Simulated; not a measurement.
Program: an electronic-structure code. Geometries: PBE0-D4/def2-TZVP. ΔE: electronic, gas phase. CCSD(T)/CBS is the MP2 limit (def2-TZVPP, def2-QZVPP) plus CCSD(T) − MP2 in def2-TZVPP, frozen cores. This one scheme is used for every species. Functionals use def2-TZVPP. B3LYP here is the variant with VWN-RPA as its local correlation; programs differ in this. Each species was taken in one conformer, which may not be the lowest.

Reaction (substitution at a C–B bond): `CBCOC` + H₂S → `COCS` + `BC`

`CBCOC`:

Z-matrix (Å, degrees):
```
C
B 1 1.550
H 1 1.091 2 113.9
H 1 1.102 2 105.3 3 -116.3
H 1 1.092 2 114.0 3 128.5
C 2 1.558 1 123.6 3 21.3
H 2 1.203 1 120.9 3 -161.2
O 6 1.405 2 114.4 1 -1.8
H 6 1.108 2 108.4 1 122.5
H 6 1.108 2 107.8 1 -125.6
C 8 1.399 6 112.8 2 -179.6
H 11 1.100 8 111.5 6 60.4
H 11 1.100 8 111.6 6 -60.6
H 11 1.091 8 107.8 6 179.9
```

H₂S:

Z-matrix (Å, degrees):
```
S
H 1 1.341
H 1 1.341 2 92.3
```

`COCS`:

Z-matrix (Å, degrees):
```
C
O 1 1.407
H 1 1.098 2 111.0
H 1 1.095 2 111.3 3 -121.4
H 1 1.089 2 107.1 3 119.0
C 2 1.386 1 114.0 3 59.7
S 6 1.823 2 115.7 1 69.3
H 6 1.089 2 107.0 1 -169.1
H 6 1.098 2 111.8 1 -49.7
H 7 1.342 6 96.0 2 68.6
```

`BC`:

Cartesian coordinates in Å:
```
B -0.877 0.010 -0.067
C 0.671 0.025 -0.021
H -1.515 0.928 0.366
H -1.471 -0.948 -0.475
H 1.127 1.017 -0.017
H 0.901 -0.414 0.967
H 1.164 -0.618 -0.752
```

(1) Is it downhill or uphill in electronic energy at CCSD(T)/CBS, and by how much? (Estimate.)

(2) What do these levels give: r2SCAN-D4, PBE0-D4, B3LYP-D4, ωB97X-V, r2SCAN, B3LYP, HF/def2-TZVPP, CCSD/def2-TZVPP, HF/def2-QZVPP, MP2/def2-QZVPP, HF/CBS(def2), CCSD/CBS(def2)? (Best estimate.)

Largest T1 diagnostic among the species: 0.011.

## Answers

(1) The calculation gave: Uphill: ΔE = +47.2 kJ/mol.

(2) The calculation gave: r2SCAN-D4 48.3, PBE0-D4 48.4, B3LYP-D4 47.0, ωB97X-V 47.3, r2SCAN 47.9, B3LYP 47.5, HF/def2-TZVPP 46.8, CCSD/def2-TZVPP 50.3, HF/def2-QZVPP 46.9, MP2/def2-QZVPP 45.2, HF/CBS(def2) 46.9, CCSD/CBS(def2) 49.1 kJ/mol.

Wall times of runs on species here (3 to 14 atoms): PBE0-D4/def2-TZVPP single point (4 runs), 0.25 to 3.4 s each on 2 to 4 threads; wB97X-V/def2-TZVPP single point (4 runs), 0.45 to 7 s each on 2 to 4 threads; CCSD(T)/def2-QZVPP single point (3 runs), 6.5 to 29 s each on 2 threads, plus one NVIDIA H100 GPU for 2 of the runs; MP2/def2-QZVPP single point, 22 s on 4 threads. They ran on AMD EPYC 7R13 or Arm Neoverse V2 (where recorded). Some hosts and some GPUs were shared, so the times are rough. The program was a development build.
